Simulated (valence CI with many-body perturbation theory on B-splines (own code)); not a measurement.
## Th⁸⁺: electric-dipole lines

Method: valence CI with perturbative core correlation (CI+MBPT): four valence electrons over a frozen Dirac-Fock core [Xe] 4f14 5d10, a basis of 8 s, 8 p, 9 d, 9 f, 6 g, 3 h, 2 i functions for each j, with the one-electron correlation potential Σ1, the two-electron term Σ2, the three-electron term Σ3, Breit, model QED; selected CI, second order for the rest, scaled by the run's own slope (own B-spline code, finite nucleus).

No measured levels were compared; by estimate levels hold to about 250 cm⁻¹ or 0.2 % of their energy and the worst to 1 %, as in measured heavy ions of charge 2 to 7; those with d or f electrons hold less well. Core correlation moves these levels by up to 16000 cm⁻¹, and in measured spectra 5 to 20 % of such shifts remained as error; rates that hang on mixing are uncertain with them.

Lines 51 to 100 of 216 in falling wavelength, among levels below 411820 cm⁻¹, chosen from the strongest by gf and those to the six lowest levels. Wavelengths and rates use the calculated energies, so an error of 500 cm⁻¹ moves a line at 738.9 Å by 0.37 % and its rate by three times that or more. Electric multipoles are in the length gauge, E1 and E2 with the static RPA response of the core. Weak lines are less certain than strong ones. Lines between different terms over intervals too small for the method are left out, as are lines whose strength nearly cancels. Where a level lies close to another of its J and parity, the split of strength between their lines is uncertain. The highest levels of a list are the least certain.

Levels are named by their leading jj configuration (3d3/2^4 stands for four electrons in 3d with j = 3/2), which in mixed levels can hold well under half, so a name can repeat and another be missing. Letters in brackets count levels of one name in rising energy.

```csv
λ vac (Å),Upper,Lower,A (s⁻¹),S (a.u.)
738.9,(5f5/2 6s 6p1/2 6p3/2) J=2 [b],(5f5/2 6s^2 6p3/2) J=2,2.22e+08,2.21e-01
738.3,(5f5/2 6s 6p1/2 6p3/2) J=5,(5f5/2 6s^2 6p3/2) J=4,3.80e+08,8.30e-01
736.2,(5f5/2 6s 6p1/2^2) J=2,(5f7/2 6s^2 6p1/2) J=3,2.93e+08,2.89e-01
732.1,(5f5/2 6s 6p1/2 6p3/2) J=3 [c],(5f5/2 6s^2 6p3/2) J=2,2.02e+08,2.73e-01
731.9,(6s^2 6p1/2 6d5/2) J=3,(5f5/2 6s^2 6p1/2) J=3,2.29e+07,3.10e-02
731.9,(5f7/2 6s 6p1/2 6p3/2) J=6,(5f7/2 6s^2 6p3/2) J=5,3.67e+08,9.24e-01
729.3,(6s 6p1/2 6p3/2^2) J=3,(6s^2 6p3/2^2) J=2,2.79e+08,3.74e-01
727.0,(5f7/2 6s 6p1/2 6p3/2) J=4 [a],(5f5/2 6s^2 6p3/2) J=3,2.96e+08,5.06e-01
726.5,(6s^2 6p1/2 6d5/2) J=2,(5f5/2 6s^2 6p1/2) J=3,1.40e+08,1.32e-01
724.5,(5f5/2 6s 6p1/2 6p3/2) J=1 [b],(5f5/2 6s^2 6p3/2) J=2,1.74e+08,9.79e-02
724.0,(5f7/2 6s 6p1/2 6p3/2) J=4 [b],(5f7/2 6s^2 6p3/2) J=3,2.48e+08,4.18e-01
722.7,(5f7/2 6s 6p1/2 6p3/2) J=2,(5f7/2 6s^2 6p3/2) J=3,3.56e+08,3.31e-01
721.9,(5f5/2 6s 6p1/2^2) J=3,(5f7/2 6s^2 6p1/2) J=4,7.00e+08,9.09e-01
720.5,(6s 6p1/2^2 6p3/2) J=2,(6s^2 6p1/2 6p3/2) J=2,3.83e+08,3.53e-01
716.3,(5f5/2 6s 6p1/2 6p3/2) J=0,(5f5/2 6s^2 6p3/2) J=1,1.04e+09,1.88e-01
712.8,(5f5/2 6s 6p1/2^2) J=3,(5f5/2 6s^2 6p1/2) J=2,2.26e+08,2.82e-01
708.3,(6s^2 6p3/2 6d5/2) J=1,(5f5/2 6s^2 6p3/2) J=1,2.56e+08,1.35e-01
708.0,(5f7/2 6s 6p1/2 6p3/2) J=3 [b],(5f7/2 6s^2 6p3/2) J=3,3.18e+08,3.90e-01
707.6,(5f7/2 6s 6p1/2^2) J=4,(5f7/2 6s^2 6p1/2) J=4,5.71e+08,8.98e-01
697.5,(5f7/2 6s 6p1/2 6p3/2) J=4 [b],(5f5/2 6s^2 6p3/2) J=4,1.90e+08,2.86e-01
697.2,(5f7/2 6s 6p1/2 6p3/2) J=4 [c],(5f7/2 6s^2 6p3/2) J=3,1.12e+08,1.68e-01
695.9,(5f7/2 6s 6p1/2 6p3/2) J=3 [b],(5f5/2 6s^2 6p3/2) J=2,8.21e+07,9.56e-02
695.5,(5f7/2 6s 6p1/2^2) J=4,(5f7/2 6s^2 6p1/2) J=3,5.06e+08,7.55e-01
694.5,(5f5/2 6s 6p1/2 6p3/2) J=3 [c],(5f5/2 6s^2 6p3/2) J=3,2.50e+08,2.89e-01
688.6,(6s^2 6p3/2 6d5/2) J=1,(5f5/2 6s^2 6p3/2) J=2,2.57e+08,1.24e-01
687.3,(5f5/2 6s 6p1/2 6p3/2) J=2 [c],(5f7/2 6s^2 6p3/2) J=3,2.29e+08,1.84e-01
687.0,(6s 6p1/2^2 6p3/2) J=2,(6s^2 6p1/2 6p3/2) J=1,4.94e+08,3.96e-01
686.7,(5f5/2 6s 6p1/2^2) J=2,(5f5/2 6s^2 6p1/2) J=3,9.28e+08,7.42e-01
684.7,(6s 6p1/2 6p3/2^2) J=1 [a],(6s^2 6p3/2^2) J=0,2.63e+08,1.25e-01
683.5,(6s^2 6p3/2 6d5/2) J=3,(5f5/2 6s^2 6p3/2) J=4,4.34e+08,4.79e-01
675.9,(5f5/2 6s 6p1/2 6p3/2) J=2 [c],(5f5/2 6s^2 6p3/2) J=2,1.45e+08,1.11e-01
674.7,(5f7/2 6s 6p1/2 6p3/2) J=2,(5f5/2 6s^2 6p3/2) J=3,3.46e+08,2.62e-01
663.3,(5f5/2 6s 6p1/2^2) J=3,(5f5/2 6s^2 6p1/2) J=3,5.29e+08,5.33e-01
662.6,(6s^2 6p3/2 6d5/2) J=3,(5f5/2 6s^2 6p3/2) J=3,3.03e+08,3.05e-01
661.8,(5f7/2 6s 6p1/2 6p3/2) J=3 [b],(5f5/2 6s^2 6p3/2) J=3,4.28e+08,4.29e-01
658.2,(6s^2 6p1/2 6d5/2) J=3,(6s^2 6p3/2^2) J=2,2.83e+08,2.78e-01
653.9,(6s^2 6p1/2 6d5/2) J=2,(6s^2 6p3/2^2) J=2,3.28e+07,2.26e-02
652.9,(5f7/2 6s 6p1/2^2) J=3,(5f7/2 6s^2 6p1/2) J=4,7.86e+08,7.56e-01
652.4,(5f7/2 6s 6p1/2 6p3/2) J=4 [c],(5f5/2 6s^2 6p3/2) J=3,2.53e+08,3.12e-01
651.2,(5f7/2 6s 6p1/2^2) J=4,(5f5/2 6s^2 6p1/2) J=3,6.08e+04,7.45e-05
648.0,(6s 6p1/2 6p3/2^2) J=1 [b],(6s^2 6p3/2^2) J=0,3.56e+08,1.43e-01
645.4,(5f7/2 6s 6p1/2^2) J=3,(5f5/2 6s^2 6p1/2) J=2,3.11e+08,2.89e-01
644.3,(6s 6p1/2 6p3/2^2) J=2 [b],(5f5/2 6s^2 6p1/2) J=3,2.80e+08,1.85e-01
643.7,(5f5/2 6s 6p1/2 6p3/2) J=2 [c],(5f5/2 6s^2 6p3/2) J=3,5.34e+08,3.51e-01
642.5,(5f7/2 6s 6p1/2^2) J=3,(5f7/2 6s^2 6p1/2) J=3,3.81e+08,3.50e-01
621.5,(5f5/2 6s 6p1/2^2) J=2,(6s^2 6p3/2^2) J=2,1.74e+08,1.03e-01
619.6,(6s 6p1/2^2 6p3/2) J=1,(6s^2 6p1/2 6p3/2) J=2,1.49e+09,5.24e-01
607.7,(6s 6p1/2 6p3/2^2) J=1 [a],(6s^2 6p3/2^2) J=2,6.33e+08,2.10e-01
604.6,(5f7/2 6s 6p1/2^2) J=3,(5f5/2 6s^2 6p1/2) J=3,2.34e+08,1.78e-01
602.2,(5f5/2 6s 6p1/2^2) J=3,(6s^2 6p3/2^2) J=2,1.77e+07,1.33e-02
```

The calculation behind this needed 7.9 min (wall time) on one thread of Intel Xeon at 2.3 GHz. The host was shared with other jobs.
